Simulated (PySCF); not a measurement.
A run for PySCF: R-HF/3-21G on AlFH4O (SMILES O.[F][AlH2]), a point of a bond scan (R = 1.067 Å).

```python
from pyscf import gto, scf, dft, mp
from pyscf.data.elements import chemcore

mol = gto.M(
    atom='''
    Al    0.47083495   -0.55047241   -0.03927833
    H     0.85840598   -1.32911555    1.27528377
    H     1.49779567   -0.31631005   -1.22497302
    F    -1.15616724   -0.63433077   -0.47516949
    O     0.23739721    1.36780961    0.53771094
    H    -0.80031410    1.58136800    0.41389394
    H     0.73524817    2.00611335    0.00999525
    ''',
    basis='3-21g',
    charge=0, spin=0, verbose=3, max_memory=1800)
mf = scf.RHF(mol)
mf.conv_tol = 1e-8
mf.max_cycle = 100
mf.kernel()
if not mf.converged:
    mf = mf.newton().run(mf.mo_coeff, mf.mo_occ)
```

### Question
Give the final energy of this run.

### Answer
-416.3460 hartree.
